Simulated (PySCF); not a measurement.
Computed with B3LYP-D3(BJ)/def2-TZVP (PySCF). Isolated molecules, 0 K electronic values unless said otherwise. B3LYP has the VWN-RPA correlation part, as in Gaussian. Excitations are Tamm–Dancoff values on a coarser integration grid. The basis has no diffuse functions, so Rydberg states are missing or too high.

Reference species (SMILES): `B=B[SiH3]` (neutral, multiplicity 1).

The HOMO–LUMO gap comes out as 1.38 eV and the T1 excitation (TDA) is 2.80 eV.

Changed species: `B1B[SiH2]1`.

Q: Predict the effect on the HOMO–LUMO gap and T1 excitation (TDA).

A: the HOMO–LUMO gap increases by 3.26 eV, to 4.64 eV; the T1 excitation (TDA) drops by 0.13 eV, to 2.67 eV.
